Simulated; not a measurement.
Reaction (cleavage of the Si–Si bond): `C[SiH]([SiH3])CF` + `[OH][Al]([OH])[OH]` → `[OH][Al]([OH])[O][SiH3]` + `C[SiH2]CF`

Computed with an electronic-structure code on PBE0-D4/def2-TZVP structures; ΔE is electronic, products minus reactants. CBS: MP2 limit from def2 TZ/QZ plus the TZ coupled-cluster correction, frozen cores. This one scheme is used for every species. DFT in def2-TZVPP. B3LYP here is the variant with VWN-RPA as its local correlation; programs differ in this. One conformer a species, not always the lowest.

```csv
level,ΔE (kcal/mol),difference from CCSD(T)/CBS
PBE-D4,-19.0,6.6
r2SCAN-D4,-24.2,1.4
PBE0-D4,-21.4,4.2
B3LYP-D4,-25.5,0.1
ωB97X-V,-25.2,0.4
ωB97M-V,-26.2,-0.6
B2PLYP,-27.3,-1.7
PBE,-19.8,5.8
r2SCAN,-24.4,1.2
PBE0,-22.1,3.5
B3LYP,-26.7,-1.1
HF/def2-TZVPP,-33.8,-8.2
MP2/def2-TZVPP,-27.2,-1.6
SCS-MP2/def2-TZVPP,-28.8,-3.2
CCSD/def2-TZVPP,-26.9,-1.3
CCSD(T)/def2-TZVPP,-25.8,-0.2
HF/def2-QZVPP,-34.5,-8.9
MP2/def2-QZVPP,-27.3,-1.7
SCS-MP2/def2-QZVPP,-28.8,-3.2
HF/CBS(def2),-34.6,-9.0
MP2/CBS(def2),-27.0,-1.4
CCSD/CBS(def2),-26.7,-1.1
CCSD(T)/CBS,-25.6,0
```

Largest T1 diagnostic among the species: 0.012.

From PBE to PBE0 (25 % exact exchange), in def2-TZVPP and without D4, ΔE moves by −2.3 kcal/mol. The D4 term adds +1.2 kcal/mol with B3LYP and +0.7 kcal/mol with PBE0; it sums over pairs of atoms, weighted by their polarisabilities, and B3LYP, whose exchange is more repulsive, gets the larger term. In def2-TZVPP, CCSD(T) changes the Hartree–Fock value by +8.0 kcal/mol (the triples alone add +1.1 kcal/mol) and MP2 changes it by +6.6 kcal/mol.

CCSD(T)/CBS has its own doubt, a few kJ/mol and more with outer-core shells, so smaller differences from it don't rank the levels.

Wall times of runs on species here (7 to 14 atoms): PBE-D4/def2-TZVPP single point (4 runs), 1.2 to 3.5 s each; wB97X-V/def2-TZVPP single point (4 runs), 3.1 to 12 s each; MP2/def2-QZVPP single point (3 runs), 6 to 37 s each; PBE0-D4/def2-TZVP vibrational analysis (2 runs), 31 s to 3.1 min each. They ran on 2 to 4 threads of various AMD EPYC, Arm Neoverse and Intel Xeon processors. The hosts were shared with other jobs. The program was a development build.
